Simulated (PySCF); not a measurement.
A calculated (PW91, PySCF 2.14, ANO-RCC-VTZP, scalar relativity by spin-free X2C-1e) atom or ion has these occupied shells.

| shell | electrons | orbital energy (eV) | rms radius, mean of both spins (bohr) |
| --- | --- | --- | --- |
| 1s α | 1 | -124801.6 | 0.0145 |
| 1s β | 1 | -124801.6 | 0.0145 |
| 2s α | 1 | -23617.5 | 0.0589 |
| 2s β | 1 | -23617.5 | 0.0589 |
| 2p α | 3 | -19586.5 | 0.0560 |
| 2p β | 3 | -19586.5 | 0.0560 |
| 3s α | 1 | -6026.1 | 0.151 |
| 3s β | 1 | -6025.4 | 0.151 |
| 3p α | 3 | -4909.6 | 0.156 |
| 3p β | 3 | -4908.9 | 0.156 |
| 3d α | 5 | -3909.5 | 0.144 |
| 3d β | 5 | -3908.9 | 0.144 |
| 4s α | 1 | -1562.8 | 0.323 |
| 4s β | 1 | -1562.4 | 0.323 |
| 4p α | 3 | -1195.8 | 0.349 |
| 4p β | 3 | -1195.4 | 0.349 |
| 4d α | 5 | -819.93 | 0.365 |
| 4d β | 5 | -819.49 | 0.365 |
| 4f α | 7 | -439.19 | 0.361 |
| 4f β | 7 | -438.50 | 0.361 |
| 5s α | 1 | -350.83 | 0.664 |
| 5s β | 1 | -348.51 | 0.664 |
| 5p α | 3 | -234.98 | 0.746 |
| 5p β | 3 | -231.97 | 0.746 |
| 5d α | 5 | -111.59 | 0.880 |
| 5d β | 5 | -107.89 | 0.880 |
| 6s α | 1 | -51.440 | 1.47 |
| 6s β | 1 | -47.756 | 1.47 |
| 6p α | 3 | -23.991 | 1.86 |
| 6p β | 3 | -21.192 | 1.86 |
| 7s α | 1 | -4.019 | 4.41 |
| 7s β | 1 | -3.569 | 4.41 |
| 5f α | 7 | -3.530 | 1.49 |

Problem. Name the element and its charge.

Solution. Am (americium, neutral), in [Rn] 5f7 7s2, high-spin 8S determinant.
